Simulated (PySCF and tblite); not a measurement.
Results of a calculation; reference values are marked as such.
Rotation: stationary points, barriers and rates

System: C₄H₃F₃O₂, numbered as in [O:1]=[CH:2]/[CH:3]=[C:4](/[OH:5])[C:6]([F:7])([F:8])[F:9].

Motion: rotation about the C4–O5 bond (torsion C3–C4–O5–H from 0° to 180°, rising). Level: BHandHLYP/pcSseg-1 + D3(BJ) on GFN2-xTB stationary points, with GFN2-xTB thermal terms. Rates follow Eyring's equation with the number of equivalent paths and no tunnelling. (PySCF 2.14 with density fitting, tblite 0.8.)

```json
{"point": "start", "symmetry": "Cs", "E(GFN2) kcal/mol": "0.0", "E(DFT) kcal/mol": "0.0", "ZPE change kcal/mol": "0.00", "lowest mode cm⁻¹": "47", "dipole D": "3.25"}
{"point": "saddle", "symmetry": "C1", "E(GFN2) kcal/mol": "7.4", "E(DFT) kcal/mol": "5.3", "ZPE change kcal/mol": "-1.02", "lowest mode cm⁻¹": "529i", "dipole D": "3.05"}
{"point": "end", "symmetry": "Cs", "E(GFN2) kcal/mol": "0.3", "E(DFT) kcal/mol": "-0.2", "ZPE change kcal/mol": "-0.15", "lowest mode cm⁻¹": "50", "dipole D": "3.96"}
```

| Quantity | Value |
| --- | --- |
| Electronic barrier | 5.3 kcal/mol |
| Barrier with zero-point energy | 4.3 kcal/mol |
| ΔH‡ (298 K) | 4.2 kcal/mol |
| ΔS‡ (298 K, symmetry apart) | -0.2 cal/(mol K) |
| Paths | 2 equivalent paths |
| End point | a different minimum |
| Mean lifetime of the start against this motion at 298 K | 110 ps |
| Cost | 59 s on 1 thread of AMD EPYC 7B13, shared host (rough), peak memory 0.77 GiB, launched as `OMP_NUM_THREADS=1 python ens_run.py task.json out` |

```tsv
T/K	ΔG‡ kcal/mol	k s⁻¹	ΔG kcal/mol	k back s⁻¹
150	4.3	3.8×10⁶	-0.3	1.4×10⁶
200	4.3	1.8×10⁸	-0.3	8.6×10⁷
250	4.3	1.9×10⁹	-0.3	1.1×10⁹
298	4.3	9×10⁹	-0.3	5.5×10⁹
350	4.3	3×10¹⁰	-0.3	1.9×10¹⁰
400	4.3	7.1×10¹⁰	-0.3	4.8×10¹⁰
500	4.4	2.4×10¹¹	-0.3	1.7×10¹¹
```

ΔG and ΔG‡ leave out symmetry numbers and mirror images; rates count paths: 2 out, 2 back.
